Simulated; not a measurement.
Reactions of C₂H₇InO₂ (`C[O][InH][O]C`).

Isolated molecules relaxed with PBE0-D4/def2-TZVP; ΔE leaves out vibrations. CBS: MP2 limit from def2 TZ/QZ plus the TZ coupled-cluster correction, frozen cores. This one scheme is used for every species. DFT in def2-TZVPP. No spin–orbit coupling; open shells (•) take unrestricted orbitals. Elements past krypton have def2 core potentials. For In outer-core shells are correlated without core-valence functions, which leaves a few kJ/mol of doubt a bond. One conformer a species, not always the lowest.

| reaction | CCSD(T)/CBS(def2) (kJ/mol) |
| --- | --- |
| `C[O][InH][O]C` + H₂ → `C[O][InH2]` + CH₃OH | 11 |
| `C[O][InH][O]C` + `[CH3]`• → `C[O][In][O]C`• + CH₄ | -161 |
| `C[O][InH][O]C` + HCl → `C[O][InH][Cl]` + CH₃OH | -98 |
| `C[O][InH][O]C` + `[OH]`• → `C[O][In][O]C`• + H₂O | ? |
| `C[O][InH][O]C` + CH₄ → `C[O][InH][CH3]` + CH₃OH | 49 |

Question: Fill in the missing values. (Estimate.)

Answer: The calculation gave: `C[O][InH][O]C` + `[OH]`• → `C[O][In][O]C`• + H₂O: -218.5 kJ/mol.

Largest T1 diagnostic: 0.022, for `C[O][In][O]C`•.

Wall-clock times of runs on species here: PBE0-D4/def2-TZVP vibrational analysis (12 runs), 0.15 s to 3.9 min each. They ran on 2 to 4 threads of various AMD EPYC and Arm Neoverse processors (where recorded), plus one NVIDIA H100 GPU for one of the runs. Some shared hosts and GPUs; development build.
